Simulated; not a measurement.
Species: CMoO, net charge 0, quintet state. The spin state was set by rule; other spins were not relaxed. SMILES: [O+]#[C-]->[Mo]

Atoms: Mo1, O2, C3. Bonds: Mo1-C3, O2-C3.

Optimised bond lengths (Å) and angles (degrees) at several levels: SVWN5/def2-TZVP with the program; PBE/def2-TZVP with the program; r2SCAN/def2-TZVP with the program; B3LYP-D3(BJ)/def2-TZVP with the program; PBE0/def2-TZVP with the program; wB97X-V/def2-TZVP with the program; MP2/def2-TZVP with the program.

```json
[
 {"coordinate": "Mo1-C3", "SVWN5/def2-TZVP": "1.882", "PBE/def2-TZVP": "1.909", "r2SCAN/def2-TZVP": "(withheld)", "B3LYP-D3(BJ)/def2-TZVP": "1.933", "PBE0/def2-TZVP": "1.918", "wB97X-V/def2-TZVP": "1.933", "MP2/def2-TZVP": "1.935"},
 {"coordinate": "O2-C3", "SVWN5/def2-TZVP": "1.170", "PBE/def2-TZVP": "1.179", "r2SCAN/def2-TZVP": "(withheld)", "B3LYP-D3(BJ)/def2-TZVP": "1.163", "PBE0/def2-TZVP": "1.161", "wB97X-V/def2-TZVP": "1.160", "MP2/def2-TZVP": "1.163"},
 {"coordinate": "Mo1-C3-O2", "SVWN5/def2-TZVP": "180.0", "PBE/def2-TZVP": "180.0", "r2SCAN/def2-TZVP": "180.0", "B3LYP-D3(BJ)/def2-TZVP": "180.0", "PBE0/def2-TZVP": "180.0", "wB97X-V/def2-TZVP": "180.0", "MP2/def2-TZVP": "180.0"}
]
```

Task: What belongs in the gaps?

Result: 
- Mo1-C3, r2SCAN/def2-TZVP: 1.915
- O2-C3, r2SCAN/def2-TZVP: 1.169
